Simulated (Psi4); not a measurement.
Intended: CAuO, charge +1, singlet, at a GFN2-xTB geometry (such geometries of metal compounds can be far from the true shape) (the multiplicity is a formal guess) (core potentials on Au), HF/def2-SV(P) (Psi4 1.11).

The Psi4 input:
```
memory 2 GB

molecule mol {
1 1
Au   -0.000000   -0.000000   -0.375757
O     0.000000    0.000000    2.594773
C     0.000000    0.000000    1.487766
}

set {
  basis def2-sv(p)
  reference rhf
  docc [47, 1]
}

energy('scf')
print_variables()
```

The log (banner, timings and long lists left out):

```
   => Loading Basis Set <=

    Name: DEF2-SV(P)
    Role: ORBITAL
    Keyword: BASIS

    !!!  WARNING: ECP capability is in beta. Please check occupations closely.  !!!

Traceback (most recent call last):
  File "psi4", line 375, in <module>
  File "<string>", line 25, in <module>
  File "site-packages/psi4/driver/driver.py", line 533, in energy
  File "site-packages/psi4/driver/procrouting/proc.py", line 2760, in run_scf
  File "site-packages/psi4/driver/procrouting/proc.py", line 1939, in scf_helper
  File "site-packages/psi4/driver/procrouting/proc.py", line 1438, in scf_wavefunction_factory

RuntimeError:
Fatal Error: Input DOCC array has the wrong dimensions
The most recent 5 function calls were:

psi::PsiException::PsiException(std::__cxx11::basic_string<char, std::char_traits<char>, std::allocator<char> >, char const*, int)

Printing out the relevant lines from the Psithon --> Python processed input file:
    ""","mol")
    core.IO.set_default_namespace("mol")
    core.set_global_option("BASIS", "def2-sv(p)")
    core.set_global_option("REFERENCE", "rhf")
    core.set_global_option("DOCC", [47, 1])
--> energy('scf')
    print_variables()

!----------------------------------------------------------------------------------!
!                                                                                  !
! Fatal Error: Input DOCC array has the wrong dimensions                           !
! The most recent 5 function calls were:                                           !
! psi::PsiException::PsiException(std::__cxx11::basic_string<char,                 !
!     std::char_traits<char>, std::allocator<char> >, char const*, int)            !
!                                                                                  !
!----------------------------------------------------------------------------------!
```

Q: What went wrong, and how is it mended?

A: docc doesn't fit the electrons and irreps. The program stops before any SCF cycle: `Fatal Error: Input DOCC array has the wrong dimensions`. Mend: drop docc.
```diff
   reference rhf
-  docc [47, 1]
 }
```
The mended run converges to -247.16206 Eh.
